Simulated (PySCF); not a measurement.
C4H7FNSi (doublet state).
Z-matrix (Å and degrees, GFN2-xTB geometry), rows numbered from 1:
```
N 
Si  1  1.7251
C   2  1.8615  1  121.28
C   3  1.4773  2  110.79  1  -122.72
F   4  1.3981  3  112.34  2   134.50
C   4  1.5048  3  109.67  2    10.72
C   6  1.3256  4  117.43  3    -8.11
H   1  1.0080  2  119.27  3    52.13
H   1  1.0062  2  119.09  3   -87.53
H   2  1.4637  1  105.49  3   131.47
H   3  1.0765  2  131.25  1    48.75
H   4  1.1073  3  110.71  2  -110.14
H   6  1.0808  4  117.00  3   172.21
H   7  1.0774  2  126.72  1   -52.63
```

The hyperfine couplings belong to this conformer and change with its torsions.

As a line formula: `N[Si@@H]1[CH][C@H](F)C=C1` [radical].

Computed with PySCF, UKS B3LYP, pcH-1 on C F H N Si, non-relativistic, mean-field spin-orbit, GIAO. The structure is a single GFN2-xTB conformer in the gas phase; no vibrational or solvent corrections. Couplings are sensitive to structure, and on GFN2-xTB geometries they can be far from those on DFT ones. No stability test was run, so a lower SCF solution isn't excluded.

(1) Match the computed a_iso(13C) values +78.9, -24.3, +13.9, -0.9 MHz with the sites C3; C4; C6; C7.

Results:

(1) 
```json
{"site": "C3", "a_iso (MHz)": "+78.9", "ρ(0) (bohr⁻³)": "+0.0702", "position": "largest spin population", "distance from C3 (Å)": "0.00", "spin population": "+0.99", "largest |T| (MHz)": "149.1"}
{"site": "C4", "a_iso (MHz)": "-24.3", "ρ(0) (bohr⁻³)": "-0.0216", "position": "1 bond from C3", "distance from C3 (Å)": "1.48", "spin population": "-0.06", "largest |T| (MHz)": "3.0"}
{"site": "C6", "a_iso (MHz)": "+13.9", "ρ(0) (bohr⁻³)": "+0.0124", "position": "2 bonds from C3", "distance from C3 (Å)": "2.44", "spin population": "+0.03", "largest |T| (MHz)": "5.9"}
{"site": "C7", "a_iso (MHz)": "-0.9", "ρ(0) (bohr⁻³)": "-0.0008", "position": "2 bonds from C3", "distance from C3 (Å)": "2.63", "spin population": "-0.01", "largest |T| (MHz)": "2.4"}
```

ρ(0) is the spin density at the nucleus and T the dipolar tensor; a_iso includes a spin–orbit part; entries for several nuclei are means. The Mulliken spin populations are largest on C3 (+0.99) and C4 (-0.06). No atom but C3 exceeds +0.15. The angles at C3 add up to 359.5°, so it is planar; its axial dipolar tensor and the negative coupling of its proton fit spin in a p orbital normal to that plane.

Nuclei that the bonding pattern makes equivalent are averaged, as if the motion that swaps them (rotation, inversion, ring flip) were fast.

The PySCF run behind this (14 atoms in its input) took 33 s (wall time) on one thread of AMD EPYC 9B45, with a peak memory of 0.93 GiB. The host was shared, so the time is rough.
